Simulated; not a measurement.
```yaml
crystal:
  periodic: [false, false, false]
  atoms:
    - {symbol: Si, position_ang: [0.000691, -0.000447, -0.000119]}
    - {symbol: Cl, position_ang: [0.009906, -0.017511, 2.051691]}
    - {symbol: Cl, position_ang: [1.931630, 0.010971, -0.694257]}
    - {symbol: Cl, position_ang: [-0.974655, 1.678331, -0.663807]}
    - {symbol: Cl, position_ang: [-0.967572, -1.671353, -0.693498]}
basis:
  gaussian: {orbitals: cc-pVTZ, final_grid: {core_spheres: 5, valence_spheres: 4, degree: 11}}
total_charge: -1
magnetization: {spin_polarized: true, initial_magnetization: 1}
hamiltonian: {xc: {name: B97M-V}}
scf: {max_iter: 3}
```

```sh
$ dft run in.yaml --threads 2 --pin off --events-out ev --progress --plain --max-ram 4352MiB
```

(1) Predict how the program answers.

Answers

(1) The input was rejected before any iteration. The input holds a key that doesn't belong there.
```
Error: invalid value for `basis.gaussian`: such a run doesn't read scf.max_iter; remove what it names
```

Cost: the run behind this (5 atoms in its input) lasted 0.05 s of wall time on 2 threads of Arm Neoverse V1. The host was shared with other jobs. The program was a development build.
